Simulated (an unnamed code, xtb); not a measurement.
Two isomers of C5H5FOS

Structure a is `Fc1ccc(CS)o1`, a singlet and structure b is `CC1=C[C@H](F)OC1=S`, a singlet. Both are isolated molecules in the gas phase, relaxed with B3LYP-D3(BJ)/def2-SVP; the shapes shown needn't be the lowest conformers.

a (Å):

```json
{"atom": "C", "x (Å)": "-2.0116", "y (Å)": "1.6741", "z (Å)": "2.5659"}
{"atom": "C", "x (Å)": "-0.7551", "y (Å)": "1.4673", "z (Å)": "3.0448"}
{"atom": "C", "x (Å)": "-0.2692", "y (Å)": "0.3356", "z (Å)": "2.2968"}
{"atom": "C", "x (Å)": "-1.2662", "y (Å)": "-0.0442", "z (Å)": "1.4433"}
{"atom": "C", "x (Å)": "-1.3940", "y (Å)": "-1.0827", "z (Å)": "0.3986"}
{"atom": "F", "x (Å)": "-2.9363", "y (Å)": "2.5556", "z (Å)": "2.8675"}
{"atom": "O", "x (Å)": "-2.3495", "y (Å)": "0.7932", "z (Å)": "1.6145"}
{"atom": "S", "x (Å)": "-1.3391", "y (Å)": "-0.4354", "z (Å)": "-1.3378"}
{"atom": "H", "x (Å)": "-0.2502", "y (Å)": "2.0382", "z (Å)": "3.8185"}
{"atom": "H", "x (Å)": "0.7080", "y (Å)": "-0.1341", "z (Å)": "2.3846"}
{"atom": "H", "x (Å)": "-0.5447", "y (Å)": "-1.7751", "z (Å)": "0.4720"}
{"atom": "H", "x (Å)": "-2.3177", "y (Å)": "-1.6669", "z (Å)": "0.5273"}
{"atom": "H", "x (Å)": "-2.4510", "y (Å)": "0.3261", "z (Å)": "-1.2242"}
```

b (Å):

```xyz
13

C    -0.7946   -1.3266    2.3055
C    -1.2006   -0.0506    1.6550
C    -2.1946    0.2020    0.7867
C    -2.1668    1.6548    0.4177
C    -0.4875    1.2290    1.8944
F    -1.9400    1.8438   -0.9158
O    -1.0870    2.1968    1.1550
S     0.7828    1.5017    2.8732
H    -0.7973   -1.2120    3.4007
H    -1.4609   -2.1526    2.0221
H     0.2395   -1.5824    2.0258
H    -2.9188   -0.4998    0.3728
H    -3.0796    2.2181    0.6803
```

Question: Estimate which is lower in electronic energy at CCSD(T)/def2-SVP + ΔMP2/def2-TZVPP, and by roughly how much.

Answer: The CCSD(T)/def2-SVP + ΔMP2/def2-TZVPP calculation puts structure b lower, by 9.7 kcal/mol.

How the difference moves with the method:

```json
{"level": "GFN2-xTB", "geometry": "GFN2-xTB", "E(b) − E(a) (kcal/mol)": "+1.8", "departure from the last row (kcal/mol)": "+11.4", "job, with rough time for the two": "optimisation"}
{"level": "HF/STO-3G", "geometry": "GFN2-xTB", "E(b) − E(a) (kcal/mol)": "+4.4", "departure from the last row (kcal/mol)": "+14.1", "job, with rough time for the two": "single point, 0.42 s"}
{"level": "r2SCAN-D4/def2-SVP", "geometry": "GFN2-xTB", "E(b) − E(a) (kcal/mol)": "−9.2", "departure from the last row (kcal/mol)": "+0.4", "job, with rough time for the two": "single point, 3.8 s"}
{"level": "B3LYP-D3(BJ)/def2-SVP", "geometry": "B3LYP-D3(BJ)/def2-SVP", "E(b) − E(a) (kcal/mol)": "−7.4", "departure from the last row (kcal/mol)": "+2.2", "job, with rough time for the two": "optimisation, 51 s"}
{"level": "HF/def2-SVP", "geometry": "B3LYP-D3(BJ)/def2-SVP", "E(b) − E(a) (kcal/mol)": "−9.6", "departure from the last row (kcal/mol)": "+0.1", "job, with rough time for the two": "part of the CCSD(T) run"}
{"level": "MP2/def2-SVP", "geometry": "B3LYP-D3(BJ)/def2-SVP", "E(b) − E(a) (kcal/mol)": "−6.4", "departure from the last row (kcal/mol)": "+3.3", "job, with rough time for the two": "part of the CCSD(T) run"}
{"level": "CCSD(T)/def2-SVP", "geometry": "B3LYP-D3(BJ)/def2-SVP", "E(b) − E(a) (kcal/mol)": "−8.3", "departure from the last row (kcal/mol)": "+1.3", "job, with rough time for the two": "single point"}
{"level": "CCSD(T)/def2-SVP + ΔMP2/def2-TZVPP", "geometry": "B3LYP-D3(BJ)/def2-SVP", "E(b) − E(a) (kcal/mol)": "−9.7", "departure from the last row (kcal/mol)": "", "job, with rough time for the two": "single point, 83 s"}
```

As drawn, b has 2 C–C, 1 C=C, 2 C–O, 1 C=S, 1 C–H in place of 3 C∷C, 1 C–S, 2 C∷O, 1 S–H (∷ is an aromatic bond). Structure a has a 5-membered ring (with an aromatic ring), b a 5-membered ring.

GFN2-xTB, HF/STO-3G put the two in the other order. The largest departure from CCSD(T)/def2-SVP + ΔMP2/def2-TZVPP is that of HF/STO-3G, 14.1 kcal/mol. The last row adds to CCSD(T) the change of the MP2 difference between the two basis sets, here −1.3 kcal/mol.

With thermal terms from frequencies at re-optimised GFN2-xTB minima (ideal gas, soft modes damped towards free rotors, one conformer each, 298.15 K, 1 atm): on the last row, ΔE + ΔZPE = −8.3, ΔH = −8.3, ΔG = −8.4 kcal/mol.

The correlated steps freeze 12 core orbitals. Mirror images aren't counted in ΔG. Codes used: unnamed code, xtb 6.7.1; the last row on 4 threads of Arm Neoverse V1 on a shared host.

Wall times with 13 atoms in the input: unnamed code (10 runs), 0.2 to 32 s each. They ran on 4 threads of Arm Neoverse V1. The machines were shared with other jobs. The unnamed code was a development build.
